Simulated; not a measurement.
`C[CH2][Zn][SH]` + `N#CCCO` → `O[CH2][Zn][SH]` + `CCCC#N`  (formal exchange of groups at a Zn–C bond)

Gas-phase electronic energies from the program, PBE0-D4/def2-TZVP geometries. CCSD(T)/CBS is the MP2 limit (def2-TZVPP, def2-QZVPP) plus CCSD(T) − MP2 in def2-TZVPP, frozen cores. Functionals use def2-TZVPP. B3LYP here is the variant with VWN-RPA as its local correlation; programs differ in this. Scalar relativity is left out up to krypton. Each species was taken in one conformer, which may not be the lowest.

`C[CH2][Zn][SH]`:

```xyz
10

C     0.591    0.208   -1.336
C     0.873   -0.349    0.057
Zn   -0.604   -0.194    1.319
S    -2.244   -0.029    2.746
H     0.351    1.274   -1.311
H     1.457    0.092   -1.997
H    -0.248   -0.299   -1.819
H     1.141   -1.409   -0.004
H     1.737    0.156    0.501
H    -3.055    0.550    1.843
```

`N#CCCO`:

Cartesian coordinates in Å:
```
N 0.790 2.558 -1.034
C 0.768 1.508 -0.566
C 0.693 0.181 0.018
C -0.717 -0.408 -0.085
O -0.765 -1.712 0.429
H 1.004 0.243 1.066
H 1.400 -0.478 -0.493
H -1.432 0.258 0.412
H -1.006 -0.475 -1.135
H -0.734 -1.675 1.388
```

`O[CH2][Zn][SH]`:

```xyz
8

O     0.831   -0.045    1.841
C     0.567    0.706    0.660
Zn   -0.740   -0.147   -0.547
S    -2.211   -1.145   -1.809
H     1.311   -0.839    1.599
H     1.493    0.965    0.132
H     0.135    1.652    0.996
H    -1.387   -1.146   -2.872
```

`CCCC#N`:

```xyz
12

C     1.336   -0.451    0.768
C     0.129   -0.568   -0.144
C    -0.676    0.731   -0.180
C    -1.839    0.645   -1.047
N    -2.753    0.555   -1.739
H     1.904   -1.384    0.786
H     1.038   -0.224    1.795
H     2.011    0.342    0.433
H     0.442   -0.820   -1.160
H    -0.523   -1.380    0.190
H    -1.018    0.996    0.826
H    -0.050    1.558   -0.528
```

```
             level  ΔE (kJ/mol)  difference from CCSD(T)/CBS
            PBE-D4         12.9                         -4.5
         r2SCAN-D4         15.1                         -2.3
           PBE0-D4         16.2                         -1.2
          B3LYP-D4         14.1                         -3.3
            B2PLYP         16.7                         -0.7
               PBE         13.0                         -4.4
            r2SCAN         15.1                         -2.3
             B3LYP         14.2                         -3.2
     HF/def2-TZVPP         19.5                          2.1
    MP2/def2-TZVPP         20.7                          3.3
SCS-MP2/def2-TZVPP         19.5                          2.1
CCSD(T)/def2-TZVPP         19.1                          1.7
     HF/def2-QZVPP         18.9                          1.5
SCS-MP2/def2-QZVPP         18.4                          1.0
      HF/CBS(def2)         18.9                          1.5
     MP2/CBS(def2)         19.0                          1.6
       CCSD(T)/CBS         17.4                            0
```

Largest T1 diagnostic among the species: 0.014.

From PBE to PBE0 (25 % exact exchange), in def2-TZVPP and without D4, ΔE moves by +3.2 kJ/mol.

Wall-clock times of runs on species here (8 to 12 atoms): PBE-D4/def2-TZVPP single point (4 runs), 1.5 to 6 s each; PBE0-D4/def2-TZVPP single point (4 runs), 1.7 to 7.5 s each; r2SCAN-D4/def2-TZVPP single point (4 runs), 2.5 to 9.5 s each; MP2/def2-QZVPP single point (2 runs), 17 to 36 s each; CCSD(T)/def2-TZVPP single point (2 runs), 40 s to 2.7 min each; PBE0-D4/def2-TZVP vibrational analysis (3 runs), 87 s to 7.7 min each. They ran on 2 to 4 threads of Arm Neoverse V1 (where recorded). Some hosts were shared with other jobs. The program was a development build.
